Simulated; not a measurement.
Reactions of C₆H₁₅Ga, SMILES `C[CH](C)[GaH][CH](C)C`.

Calculated with an electronic-structure code (gas phase, PBE0-D4/def2-TZVP geometries, no zero-point term in ΔE). CBS: MP2 limit from def2 TZ/QZ plus the TZ coupled-cluster correction, frozen cores. DFT in def2-TZVPP. B3LYP here is the variant with VWN-RPA as its local correlation; programs differ in this. def2 core potentials past Kr. For Cd, Ga, Ge, Hf outer-core shells are correlated without core-valence functions, which leaves a few kJ/mol of doubt a bond. Scalar relativity is left out up to krypton. Each species was taken in one conformer, which may not be the lowest.

```tsv
reaction	PBE0-D4 (kcal/mol)	B2PLYP (kcal/mol)	r2SCAN-D4 (kcal/mol)	B3LYP-D4 (kcal/mol)	CCSD(T)/CBS(def2) (kcal/mol)
`C[CH](C)[GaH][CH](C)C` + `CC(C)C(C)C` → `C[CH](C)[Ga]([CH](C)C)[CH](C)C` + `CCC`	-2.4	-2.7	-2.1	-3.2	-2.2
`C[CH](C)[GaH][CH](C)C` + `[CH3][Al]([OH])[F]` → `CC(C)[O][Al]([CH3])[F]` + `C[CH](C)[GaH2]`	10.3	9.8	9.5	9.2	12.6
`C[CH](C)[GaH][CH](C)C` + `[NH2][Hf]([F])([Cl])[Cl]` → `CC(C)[NH][Hf]([F])([Cl])[Cl]` + `C[CH](C)[GaH2]`	6.6	6.7	6.3	6.7	7.5
`C[CH](C)[GaH][CH](C)C` + `[NH2][Cd][OH]` → `CC(C)[O][Cd][NH2]` + `C[CH](C)[GaH2]`	9.3	9.0	8.0	8.6	11.7
`C[CH](C)[GaH][CH](C)C` + `[OH][Ge][F]` → `CC(C)[O][Ge][F]` + `C[CH](C)[GaH2]`	10.1	9.4	9.0	8.5	11.6
```

Largest T1 diagnostic: 0.016, for `[NH2][Cd][OH]`.

Wall times of runs on species here: PBE0-D4/def2-TZVP vibrational analysis (8 runs), 16 s to 2.6 min each. They ran on 2 to 4 threads of various AMD EPYC, Arm Neoverse and Intel Xeon processors (where recorded), plus one NVIDIA H100 GPU for 2 of the runs. Some shared hosts and GPUs; development build.
